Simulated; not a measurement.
Cu(amdMe)(C3H6) (C₇H₁₅CuN₂) was relaxed with PBE-D4 (def2-SVP) in these states: charge +1 doublet, neutral singlet. The geometries follow in no particular order.

A:

```xyz
25

Cu   -0.767   -0.434    0.414
N     0.098    1.332    0.812
C    -0.043    2.616    1.438
C     1.189    0.955    0.135
C     2.398    1.843   -0.027
N     1.080   -0.286   -0.356
C     2.097   -0.951   -1.120
H     0.761    2.843    2.182
H    -1.005    2.657    1.986
H    -0.052    3.469    0.713
H     2.881    2.019    0.957
H     2.100    2.838   -0.417
H     3.151    1.408   -0.709
H     1.763   -1.981   -1.358
H     3.073   -1.051   -0.583
H     2.320   -0.458   -2.100
C    -2.591   -1.039    0.935
C    -1.940   -2.032    0.177
C    -2.214   -2.293   -1.283
H    -3.346   -0.381    0.470
H    -2.631   -1.103    2.036
H    -1.446   -2.859    0.722
H    -1.290   -2.567   -1.832
H    -2.927   -3.139   -1.406
H    -2.658   -1.409   -1.785
```

B:

```xyz
25

Cu   -0.090    0.300   -0.939
N    -1.004    0.917    0.784
C    -1.769    1.969    1.391
C    -0.636   -0.191    1.461
C    -0.974   -0.461    2.891
N     0.064   -0.992    0.633
C     0.604   -2.262    1.037
H    -2.713    1.585    1.842
H    -2.014    2.742    0.641
H    -1.202    2.449    2.223
H    -2.073   -0.573    3.009
H    -0.672    0.395    3.529
H    -0.490   -1.375    3.276
H     1.097   -2.750    0.178
H    -0.187   -2.941    1.431
H     1.354   -2.142    1.853
C     0.043    1.233   -2.741
C     0.740    0.027   -2.811
C     2.233   -0.108   -2.698
H     0.578    2.187   -2.586
H    -0.994    1.308   -3.112
H     0.202   -0.857   -3.209
H     2.530   -1.007   -2.121
H     2.664   -0.238   -3.715
H     2.708    0.785   -2.246
```

Judge from the bond lengths which geometry belongs to which state (an estimate).

A is the neutral singlet (Cu1–C4 2.416 Å, Cu1–C18 1.996 Å, Cu1–C17 1.991 Å); B is the charge +1 doublet (Cu1–C4 2.510 Å, Cu1–C18 2.066 Å, Cu1–C17 2.034 Å).

The restricted singlet is unstable towards broken spin symmetry in Hartree–Fock (as tested in another run); at PBE-D4/def2-SVP this wasn't settled.

Of two timed runs behind this (PBE-D4/def2-SVP relaxation; inputs of 25 atoms), the shorter took 8.5 s of wall time and the longer 28 s, on one NVIDIA H100 GPU, with 2 threads of AMD EPYC 7R13. Launch command: `dft run in.yaml --threads 2 --pin off --events-out ev --progress --plain --max-ram 22528MiB --backend cuda --devices 0, --max-vram 18GiB`. The hosts and some GPUs were shared with other jobs. The program was a development build.
